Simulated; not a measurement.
Question: These are the eigenvalues of the occupied orbitals of an atom or ion with whole-number occupations (eV). Method: scalar-relativistic Kohn-Sham, BLYP, spin-polarised, spherical densities, finite nucleus; Fermi nuclear charge, rms radius of each element as measured or else 0.836 A^(1/3) + 0.57 fm; computed with a radial shooting solver on a logarithmic mesh with Libxc functionals.

| orbital | eigenvalue |
|---|---|
| 1s up | -128970.2 |
| 1s down | -128968.7 |
| 2s up | -27279.28 |
| 2s down | -27278.42 |
| 2p up | -23051.77 |
| 2p down | -23050.51 |
| 3s up | -9441.730 |
| 3s down | -9440.457 |
| 3p up | -8263.954 |
| 3p down | -8262.532 |
| 3d up | -7327.874 |
| 3d down | -7326.543 |
| 4s up | -4540.998 |
| 4s down | -4535.239 |
| 4p up | -4103.223 |
| 4p down | -4097.384 |

Which element is it, and in what charge state? The configuration may be excited. Open shells, if any, are filled with parallel spins first.

Answer: Z = 95, americium, charge +60: Am60+ in [Ar] 3d10 4s2 4p5. The list shows which subshells hold electrons but not how many an open one holds; the 1s level, -4739.6 hartree, gives Z - s = 97.4 by -(Z - s)^2/2, which with screening and relativity narrows Z to a few neighbours, and the depths of the outer levels then fix element, charge and occupations together.

The calculation behind this took 0.23 s of wall time on one thread (processor not recorded).
